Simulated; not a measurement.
**Ligand exchange through a proton shuttle**

Start structure (SiN$_{2}$H$_{9}$F, singlet), relaxed at PBE0-D4/def2-TZVP:

Si1  (-0.954, 0.785, 0.758)
H2  (0.130, 1.631, 1.306)
H3  (-1.558, 1.322, -0.483)
H4  (-0.376, -0.563, 0.446)
N5  (-2.205, 0.740, 1.946)
H6  (2.767, -1.510, -1.198)
N7  (1.816, -1.303, -1.477)
H8  (1.451, 0.263, -1.414)
F9  (1.168, 1.185, -1.314)
H10  (-1.978, 0.562, 2.911)
H11  (-3.107, 0.355, 1.715)
H12  (1.656, -1.723, -2.384)
H13  (1.191, -1.744, -0.812)
(Å)

The step: SiNH₅ ([NH2][SiH3]) + NH₃ + HF → SiN₂H₆ ([NH2][SiH2][NH2]) + HF + H₂; bonds formed: Si1–N7, H2–H8, H6–F9; bonds broken: Si1–H2, H6–N7, H8–F9. Program: an electronic-structure code. Basis: def2-TZVPP and def2-QZVPP. Cores are frozen in the correlated methods. Extrapolation: Hartree–Fock as exp(−7.88 √X), correlation as X^−2.97. Energies below are by CCSD(T) at an estimated basis limit (MP2 extrapolated from triple and quadruple zeta, plus CCSD(T) − MP2 in triple zeta).

Problem. What are the electronic barrier and the energy of the step, from the start structure to the end structure? (To be estimated.)

Solution. Computed: Barrier 1.193 eV; step energy -0.346 eV (downhill); reverse barrier, their difference, 1.539 eV. Barrier and step energy count from the start structure, the reverse barrier from the end structure.

The saddle point: One imaginary mode of 690i cm⁻¹.
```
  pair  start (Å)  saddle (Å)  end (Å)
Si1–N7       4.13        1.88     1.75
 H2–H8       3.32        0.95     0.75
 H6–F9       3.14        1.42     0.97
Si1–H2       1.48        1.89     4.08
 H6–N7       1.01        1.09     1.65
 H8–F9       0.97        1.22     2.49
```

Zero-point energy (harmonic, PBE0-D4): ZPE is 2.723 eV at the start and 2.718 eV at the saddle, so the barrier goes from 1.193 to 1.189 eV.

No T1 diagnostic of these runs exceeds 0.012.

Labels in which every atom is bracketed show which atoms are joined, not bond orders.

For scale, one of the runs: CCSD(T)/def2-TZVPP, 261 basis functions, launched by `dft run in.yaml --threads 8 --pin off --events-out ev --progress --plain --max-ram 19148MiB`. The run took 94 s on 8 CPU threads of an Arm Neoverse V1 (shared host), with 6.4 GiB of host memory at its peak.
